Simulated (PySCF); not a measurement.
## Radial density of Mt⁸⁰⁺ (meitnerium, charge +80)

UHF, [Ar] 3d10 4s1, 2S determinant. Computed with PySCF 2.14 in an uncontracted even-tempered set (17 s from 16 bohr⁻², ratio 2.5; 14 p from 21 bohr⁻², ratio 2.5; 7 d from 37 bohr⁻², ratio 2.5; 4 f from 91 bohr⁻², ratio 2.7; 4 g from 140 bohr⁻², ratio 2.7), with scalar relativity by spin-free X2C-1e.

```tsv
r (bohr)	4πr²ρ (e/bohr)	4πr²(ρα − ρβ)
0.0135	138.9	0.1107
0.0226	189.6	1.2829
0.0381	208.4	0.5514
0.0640	155.9	1.2774
0.108	180.5	1.0984
0.181	45.68	4.8385
0.305	3.031	2.5914
0.512	0.02750	0.0274
```

Densities and radii are taken from the X2C orbitals without a picture-change correction, which distorts them close to the nucleus.

Spin-orbit coupling, which splits the p, d and f shells strongly at this Z, is absent.
